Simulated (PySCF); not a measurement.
C$_{6}$H$_{5}$, charge +1, singlet, at a GFN2-xTB geometry (a state made from the parent by changing its charge); PySCF with M06L/6-31G.

Here is a job for PySCF.
```python
from pyscf import gto, scf, dft

mol = gto.M(
    atom='''
C    -1.20625571    0.30686346    0.01768822
C    -0.47037511    1.40125300    0.00954867
C     0.89466640    1.01448359   -0.01054969
C     1.25177523   -0.31844333   -0.01835571
C     0.30117292   -1.31869719   -0.00698579
C    -1.08274824   -1.00614870    0.01322593
H    -0.76997613    2.43505510    0.01592288
H     1.62193312    1.81476787   -0.01917587
H     2.30089124   -0.58533149   -0.03373968
H     0.55764352   -2.36923774   -0.01278488
H    -1.83990468   -1.77111870    0.02234774
''',
    basis='6-31g',
    charge=1,
    verbose=4,
)

mf = dft.RKS(mol)
mf.xc = 'm06l'
mf.grids.prune = dft.gen_grid.treutler_prune
mf.kernel()
mf.analyze()
```

Output, abridged:

```
PySCF version 2.14.0

[INPUT] verbose = 4
[INPUT] num. atoms = 11
[INPUT] num. electrons = 40
[INPUT] charge = 1
[INPUT] spin (= nelec alpha-beta = 2S) = 0
[INPUT] symmetry False subgroup None
[INPUT] Mole.unit = angstrom
[INPUT] Symbol           X                Y                Z      unit          X                Y                Z       unit  Magmom
[INPUT]  1 C     -1.206255710000   0.306863460000   0.017688220000 AA   -2.279492928093   0.579887897036   0.033425891431 Bohr   0.0
[INPUT]  2 C     -0.470375110000   1.401253000000   0.009548670000 AA   -0.888880133712   2.647984401225   0.018044371154 Bohr   0.0
[INPUT]  3 C      0.894666400000   1.014483590000  -0.010549690000 AA    1.690674468851   1.917096142966  -0.019936024799 Bohr   0.0
[INPUT]  4 C      1.251775230000  -0.318443330000  -0.018355710000 AA    2.365512354214  -0.601770679894  -0.034687264722 Bohr   0.0
[INPUT]  5 C      0.301172920000  -1.318697190000  -0.006985790000 AA    0.569134334936  -2.491976530334  -0.013201229864 Bohr   0.0
[INPUT]  6 C     -1.082748240000  -1.006148700000   0.013225930000 AA   -2.046097635455  -1.901345483587   0.024993385443 Bohr   0.0
[INPUT]  7 H     -0.769976130000   2.435055100000   0.015922880000 AA   -1.455044008153   4.601587237225   0.030089882314 Bohr   0.0
[INPUT]  8 H      1.621933120000   1.814767870000  -0.019175870000 AA    3.065009389161   3.429414253960  -0.036237142500 Bohr   0.0
[INPUT]  9 H      2.300891240000  -0.585331490000  -0.033739680000 AA    4.348054286011  -1.106116208184  -0.063758754730 Bohr   0.0
[INPUT] 10 H      0.557643520000  -2.369237740000  -0.012784880000 AA    1.053793527938  -4.477210452583  -0.024159921735 Bohr   0.0
[INPUT] 11 H     -1.839904680000  -1.771118700000   0.022347740000 AA   -3.476915940506  -3.346929277096   0.042231108103 Bohr   0.0

nuclear repulsion = 197.271151505454
number of shells = 40
number of NR pGTOs = 152
number of NR cGTOs = 64
basis = 6-31g
ecp = {}

******** <class 'pyscf.dft.rks.RKS'> ********
method = RKS
initial guess = minao
damping factor = 0
level_shift factor = 0
DIIS = <class 'pyscf.scf.diis.CDIIS'>
diis_start_cycle = 1
diis_space = 8
diis_damp = 0
SCF conv_tol = 1e-09
SCF conv_tol_grad = None
SCF max_cycles = 50
direct_scf = True
direct_scf_tol = 1e-13
XC library pyscf.dft.libxc version 7.1.2
    S. Lehtola, C. Steigemann, M. J. T. Oliveira, and M. A. L. Marques,  SoftwareX 7, 1–5 (2018)
XC functionals = m06l
    Y. Zhao and D. G. Truhlar,  J. Chem. Phys. 125, 194101 (2006)
    Y. Zhao and D. G. Truhlar,  J. Chem. Phys. 125, 194101 (2006)
    Y. Zhao and D. G. Truhlar,  Theor. Chem. Acc. 120, 215 (2008)
radial grids:
    Treutler-Ahlrichs [JCP 102, 346 (1995); DOI:10.1063/1.469408] (M4) radial grids

becke partition: Becke, JCP 88, 2547 (1988); DOI:10.1063/1.454033
pruning grids: <function treutler_prune>
grids dens level: 3
symmetrized grids: False
atomic radii adjust function: <function treutler_atomic_radii_adjust>
small_rho_cutoff = 0
Set gradient conv threshold to 3.16228e-05
Initial guess from minao.
tot grids = 115680
init E= -232.410442698481
  HOMO = -0.314761490571027  LUMO = -0.195428164267756  gap/eV = 3.24723
cycle= 1 E= -231.132831089572  delta_E= 1.28  |g|= 0.382  |ddm|= 3.39
  HOMO = -0.44535013328577  LUMO = -0.435261803309527  gap/eV = 0.27452
cycle= 2 E= -230.794242010674  delta_E= 0.339  |g|= 1.12  |ddm|= 1.45
  HOMO = -0.461412792343863  LUMO = -0.375424522470057  gap/eV = 2.33986
cycle= 3 E= -231.175359955574  delta_E= -0.381  |g|= 0.0975  |ddm|= 1.11
  HOMO = -0.472870600237096  LUMO = -0.390165646241447  gap/eV = 2.25052
cycle= 4 E= -231.177138448521  delta_E= -0.00178  |g|= 0.0641  |ddm|= 0.173
  HOMO = -0.470971500703414  LUMO = -0.388750983082641  gap/eV = 2.23733
cycle= 5 E= -231.178343863379  delta_E= -0.00121  |g|= 0.0177  |ddm|= 0.0717
  HOMO = -0.469133936148113  LUMO = -0.386404329426716  gap/eV = 2.25119
cycle= 6 E= -231.178434129261  delta_E= -9.03e-05  |g|= 0.00164  |ddm|= 0.0196
  HOMO = -0.469053747604951  LUMO = -0.386280627202438  gap/eV = 2.25237
cycle= 7 E= -231.178434537863  delta_E= -4.09e-07  |g|= 0.00145  |ddm|= 0.00459
  HOMO = -0.469092705553722  LUMO = -0.386267900883029  gap/eV = 2.25378
cycle= 8 E= -231.178435074341  delta_E= -5.36e-07  |g|= 0.00052  |ddm|= 0.00181
  HOMO = -0.46907189344053  LUMO = -0.386251199731608  gap/eV = 2.25367
cycle= 9 E= -231.178435131379  delta_E= -5.7e-08  |g|= 0.000315  |ddm|= 0.000817
  HOMO = -0.469057914444079  LUMO = -0.38624580599482  gap/eV = 2.25343
cycle= 10 E= -231.178435161199  delta_E= -2.98e-08  |g|= 2.33e-05  |ddm|= 0.000317
  HOMO = -0.469056601305895  LUMO = -0.38624344407936  gap/eV = 2.25346
cycle= 11 E= -231.178435161433  delta_E= -2.33e-10  |g|= 2.52e-06  |ddm|= 4.79e-05
  HOMO = -0.469056254814753  LUMO = -0.386242828486237  gap/eV = 2.25347
Extra cycle  E= -231.178435161433  delta_E= -9.09e-13  |g|= 2.97e-06  |ddm|= 7.31e-06
converged SCF energy = -231.178435161433
**** SCF Summaries ****
Total Energy =                        -231.178435161433470
Nuclear Repulsion Energy =             197.271151505454043
One-electron Energy =                 -690.781623424849613
Two-electron Energy =                  262.332036757962101
Two-electron Coulomb Energy =          296.404382537417121
DFT Exchange-Correlation Energy =      -34.072345779455006
HOMO-LUMO gap [eV] =                     2.253468111464058
**** MO energy ****
MO #1   energy= -10.393539013918   occ= 2
MO #2   energy= -10.3200828032846  occ= 2
MO #3   energy= -10.3199713464863  occ= 2
MO #4   energy= -10.3076274210905  occ= 2
MO #5   energy= -10.3075959643458  occ= 2
MO #6   energy= -10.2822060735145  occ= 2
MO #7   energy= -1.09983953055316  occ= 2
MO #8   energy= -0.979587912954147 occ= 2
MO #9   energy= -0.955279963232108 occ= 2
MO #10  energy= -0.822326112888089 occ= 2
MO #11  energy= -0.792558241452672 occ= 2
MO #12  energy= -0.717060319726468 occ= 2
MO #13  energy= -0.679518471991954 occ= 2
MO #14  energy= -0.643889650608024 occ= 2
MO #15  energy= -0.63158123330859  occ= 2
MO #16  energy= -0.596292735638727 occ= 2
MO #17  energy= -0.57255192101417  occ= 2
MO #18  energy= -0.558504426183014 occ= 2
MO #19  energy= -0.473794810382004 occ= 2
MO #20  energy= -0.469056254814753 occ= 2
MO #21  energy= -0.386242828486237 occ= 0
MO #22  energy= -0.261613003351511 occ= 0
MO #23  energy= -0.239715996164906 occ= 0
MO #24  energy= -0.0927743539068167 occ= 0
MO #25  energy= -0.0888361045885857 occ= 0
MO #26  energy= -0.0502765641990961 occ= 0
MO #27  energy= -0.036018986723523 occ= 0
MO #28  energy= -0.00427598814588581 occ= 0
 ** Mulliken pop on meta-lowdin orthogonal AOs  **
 ** Mulliken pop  **
 ** Mulliken atomic charges  **
charge of    0C =      0.34575
charge of    1C =     -0.10242
charge of    2C =     -0.02945
charge of    3C =     -0.07571
charge of    4C =     -0.03008
charge of    5C =     -0.10150
charge of    6H =      0.21937
charge of    7H =      0.18756
charge of    8H =      0.17952
charge of    9H =      0.18626
charge of   10H =      0.22070

WARN: System has nonzero charge 1; the dipole moment is origin-dependent.
Location of origin: [0. 0. 0.]

Dipole moment(X, Y, Z, Debye): -1.06486,  0.26876,  0.01561
```
